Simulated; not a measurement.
The radon ion Rn35+, 51 electrons, occupied as [Kr] 4d10 4f5. All-electron calculation, non-relativistic Kohn-Sham, PBE, spin-polarised, spherical densities, point nucleus; open shells are filled with parallel spins first (spin-orbit coupling, left out, can overturn this in heavy ions); relativity is left out, which matters for an element this heavy. Program: a radial shooting solver on a logarithmic mesh with Libxc functionals.

Normalised radial functions P(r) = r R(r), r in bohr:

```
   r/bohr * 4s up, o 4d up, + 4d down (the largest magnitude, 1.96, reaches the edge; | marks zero, & curves that meet)
 0.001208                             & *
 0.001362                             & *
 0.001535                             &  *
 0.001731                             &  *
 0.001952                             &  *
   0.0022                             &  *
 0.002501                             &   *
  0.00282                             &   *
 0.003179                             &    *
 0.003585                             &    *
 0.004042                             &    *
 0.004557                             &     *
 0.005138                             &     *
 0.005793                             &     *
 0.006584                             &      *
 0.007423                             &      *
  0.00837                             &      *
 0.009437                             &      *
  0.01064                             &      *
    0.012                             &     *
  0.01353                             &     *
  0.01525                             |&   *
  0.01733                             |&  *
  0.01954                             |&*
  0.02204                             * &
  0.02484                           * | &
  0.02801                         *   |  &
  0.03158                       *     |   &
  0.03561                     *       |    &
  0.04015                   *         |     &
  0.04563                  *          |      &
  0.05145                  *          |        &
  0.05801                   *         |          &
  0.06541                     *       |           &
  0.07375                        *    |             &
  0.08315                             *              &
  0.09375                             |    *          &
   0.1057                             |         *     &
   0.1201                             |             &
   0.1355                             |           &   *
   0.1527                             |      +o       *
   0.1722                             | &          *
   0.1942                         &   |      *
   0.2189                  &         *|
   0.2468            &      *         |
   0.2783       &   *                 |
   0.3163    &*                       |
   0.3566  *&                         |
   0.4021   * &                       |
   0.4533      * &                    |
   0.5111           *&                |
   0.5763                 &           |
   0.6498                     &       |
   0.7326                        &*   |
   0.8327                           & |
   0.9388                            &|
    1.059                             &
    1.193                             &
```

4s up: eigenvalue -2017.9 eV, 3 radial nodes at r = 0.0224, 0.0839, 0.215 bohr, <r> = 0.379 bohr, 90 % of the charge inside 0.536 bohr. 4d up: eigenvalue -1699.3 eV, 1 radial node at r = 0.180 bohr, <r> = 0.368 bohr, 90 % of the charge inside 0.538 bohr. 4d down: eigenvalue -1690.0 eV, 1 radial node at r = 0.180 bohr, <r> = 0.369 bohr, 90 % of the charge inside 0.539 bohr.

Cost: the calculation behind this took 0.17 s (wall time) on one thread (processor not recorded).
